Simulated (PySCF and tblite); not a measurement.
Results of a calculation; reference values are marked as such.
System: methylhydroquinone, C₇H₈O₂, numbered as in [CH3:1][c:2]1[cH:3][c:4]([OH:5])[cH:6][cH:7][c:8]1[OH:9].

Motion: rotation about the C4–O5 bond (torsion C3–C4–O5–H from -180° to 0°, rising). GFN2-xTB gives an electronic barrier of 5.0 kcal/mol and a reaction energy of -0.1 kcal/mol.

What does revPBE/pcSseg-1 + D3(BJ), IEF-PCM benzene give on GFN2-xTB geometries?

A barrier of 3.4 kcal/mol, 1.6 below the tight-binding barrier (from unrounded values), a reaction energy of -0.1 kcal/mol and, with GFN2-xTB thermal terms, ΔG‡(298 K) = 2.8 kcal/mol and k = 1.1×10¹¹ s⁻¹ (2 equivalent paths).

Programs: tblite and PySCF.

Cost: the run behind this (17 atoms in its input) took 2.1 min (wall time) on one thread of Arm Neoverse N1, with a peak memory of 0.77 GiB. The host was shared, so the time is rough.
